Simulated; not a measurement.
Reaction (formal exchange of groups at the Si–Sb bond): `[OH][Sb]([OH])[SiH2]S` + `OCF` → `OC(F)[SiH2]S` + `[OH][SbH][OH]`

Gas-phase electronic energies from the program, PBE0-D4/def2-TZVP geometries. CCSD(T)/CBS adds triple-zeta CCSD(T) − MP2 to the extrapolated MP2 energy (def2 sets, frozen cores). DFT in def2-TZVPP. def2 core potentials past Kr. For Sb outer-core shells are correlated without core-valence functions, which leaves a few kJ/mol of doubt a bond. One conformer a species, not always the lowest.

Problem. Is it downhill or uphill in electronic energy at CCSD(T)/CBS, and by how much? (Best estimate.)

Solution. The program gave: Uphill: ΔE = +13.2 kcal/mol.

Problem. What do these levels give: PBE, MP2/def2-TZVPP, CCSD/def2-TZVPP, MP2/def2-QZVPP, HF/CBS(def2), CCSD/CBS(def2)? (An estimate is asked.)

Solution. The program gave: PBE 13.1, MP2/def2-TZVPP 13.1, CCSD/def2-TZVPP 12.0, MP2/def2-QZVPP 13.6, HF/CBS(def2) 11.7, CCSD/CBS(def2) 13.0 kcal/mol.

Largest T1 diagnostic among the species: 0.015.

The D4 term adds +1.3 kcal/mol with B3LYP and +0.8 kcal/mol with PBE0; it sums over pairs of atoms, weighted by their polarisabilities, and B3LYP, whose exchange is more repulsive, gets the larger term.

B3LYP here is the variant with VWN-RPA as its local correlation; programs differ in this.

Wall-clock times of runs on species here (6 to 10 atoms): PBE0-D4/def2-TZVPP single point (4 runs), 0.9 to 4.2 s each; CCSD(T)/def2-TZVPP single point (4 runs), 7.5 s to 3.7 min each. They ran on 2 to 4 threads of Arm Neoverse V2 (where recorded). Some hosts were shared, so the times are rough. The program was a development build.
